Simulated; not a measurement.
Someone proposes this structure and relaxes it. HfBr4, start shape: trigonal monopyramidal.

```xyz
5

Hf     0.0000     0.0000    -0.6115
Br     0.0000     0.0000     2.4461
Br     3.0576     0.0000    -0.6115
Br    -1.5288     2.6479    -0.6115
Br    -1.5288    -2.6479    -0.6115
```
Charge 0, spin multiplicity 1.

### Question
Does this structure survive relaxation with B3LYP (VWN5)/def2-TZVP with def2 ECPs, restricted, and what comes out?

### Answer
After 8 energy evaluations the energy has fallen by 129.4 kcal/mol and the intended bonds are there, in a shape that is tetrahedral. The end point (Td): minimum.

Final distances Hf1–Br2 2.491 Å, Hf1–Br3 2.491 Å, Hf1–Br4 2.491 Å, Hf1–Br5 2.491 Å; angles at Hf1 109, 109, 109, 109, 109, 109°.

Spin–orbit coupling is left out, which matters for heavy atoms. Bonds are judged by distance (1.2 times the sum of covalent radii, 1.32 for bridging hydrogen, 1.5 where pieces are held stiffly; atoms across a flat four-ring of two O, N, S or halogen bridges, and doubly bridged s-block atoms, are not joined).
